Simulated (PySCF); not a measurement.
Intended: singlet silylene (H2Si), singlet, at a GFN2-xTB geometry, PySCF with MP2/def2-SV(P).

Here is a job for PySCF.
```python
from pyscf import gto, scf, mp

mol = gto.M(
    atom='''
Si   -0.006668   -0.002780    0.122759
H     0.047787    1.131724   -0.834069
H     0.045568   -1.092808   -0.884561
''',
    basis='def2-sv(p)',
    charge=0,
    spin=2,
    verbose=4,
)

mf = scf.UHF(mol)
mf.kernel()

pt = mp.MP2(mf)
pt.kernel()
print('E(MP2) = %.10f' % pt.e_tot)
```

What the program printed (banner, timings and long lists left out):

```
PySCF version 2.14.0

[INPUT] verbose = 4
[INPUT] num. atoms = 3
[INPUT] num. electrons = 16
[INPUT] charge = 0
[INPUT] spin (= nelec alpha-beta = 2S) = 2
[INPUT] symmetry False subgroup None
[INPUT] Mole.unit = angstrom
[INPUT] Symbol           X                Y                Z      unit          X                Y                Z       unit  Magmom
[INPUT]  1 Si    -0.006668000000  -0.002780000000   0.122759000000 AA   -0.012600693799  -0.005253438626   0.231980889325 Bohr   0.0
[INPUT]  2 H      0.047787000000   1.131724000000  -0.834069000000 AA    0.090304342315   2.138648408597  -1.576161978990 Bohr   0.0
[INPUT]  3 H      0.045568000000  -1.092808000000  -0.884561000000 AA    0.086111040044  -2.065107826734  -1.671578030471 Bohr   0.0

nuclear repulsion = 10.214761496596
number of shells = 12
number of NR pGTOs = 44
number of NR cGTOs = 22
basis = def2-sv(p)
ecp = {}

******** <class 'pyscf.scf.uhf.UHF'> ********
method = UHF
initial guess = minao
damping factor = 0
level_shift factor = 0
DIIS = <class 'pyscf.scf.diis.CDIIS'>
diis_start_cycle = 1
diis_space = 8
diis_damp = 0
SCF conv_tol = 1e-09
SCF conv_tol_grad = None
SCF max_cycles = 50
direct_scf = True
direct_scf_tol = 1e-13
number electrons alpha = 9  beta = 7
Set gradient conv threshold to 3.16228e-05
init E= -289.607786813433

cycle= 1 E= -289.879529487168  delta_E= -0.272  |g|= 0.127  |ddm|= 1.16
cycle= 2 E= -289.900200651993  delta_E= -0.0207  |g|= 0.044  |ddm|= 0.25
cycle= 3 E= -289.90387202602  delta_E= -0.00367  |g|= 0.0167  |ddm|= 0.102
cycle= 4 E= -289.904571841594  delta_E= -0.0007  |g|= 0.00685  |ddm|= 0.0493
cycle= 5 E= -289.904716157195  delta_E= -0.000144  |g|= 0.00321  |ddm|= 0.0227
cycle= 6 E= -289.904755098274  delta_E= -3.89e-05  |g|= 0.000988  |ddm|= 0.0153
cycle= 7 E= -289.904758348851  delta_E= -3.25e-06  |g|= 0.00025  |ddm|= 0.00514
cycle= 8 E= -289.904758500388  delta_E= -1.52e-07  |g|= 6.49e-05  |ddm|= 0.00123
cycle= 9 E= -289.904758508915  delta_E= -8.53e-09  |g|= 9.16e-06  |ddm|= 0.00024
cycle= 10 E= -289.904758509083  delta_E= -1.68e-10  |g|= 2.05e-06  |ddm|= 3.38e-05
Extra cycle  E= -289.904758509089  delta_E= -6.14e-12  |g|= 9.83e-07  |ddm|= 4.77e-06
converged SCF energy = -289.904758509089  <S^2> = 2.0043185  2S+1 = 3.0028776

******** <class 'pyscf.mp.ump2.UMP2'> ********
nocc = (np.int64(9), np.int64(7)), nmo = (22, 22)
E(UMP2) = -289.968565661596  E_corr = -0.0638071525074353
E(SCS-UMP2) = -289.969752172914  E_corr = -0.0649936638245951
E_corr(same-spin) = -0.013355675981916
E_corr(oppo-spin) = -0.0504514765255193
E(MP2) = -289.9685656616
```

Find the mistake and give the fix.

The spin was typed as 2, another state of the same parity. The run ends without an error, but with the wrong result: -289.96857 Eh against -289.99760 Eh for the correct input (18.22 kcal/mol). Signs: electrons (alpha, beta) 9, 7 in place of 8, 8; <S^2> 2.00 in place of 0.00; MP2 correlation energy -0.0638 Eh in place of -0.0772 Eh. Mend: spin=0.
```diff
     charge=0,
-    spin=2,
+    spin=0,
 )
-mf = scf.UHF(mol)
+mf = scf.RHF(mol)
 mf.kernel()
```
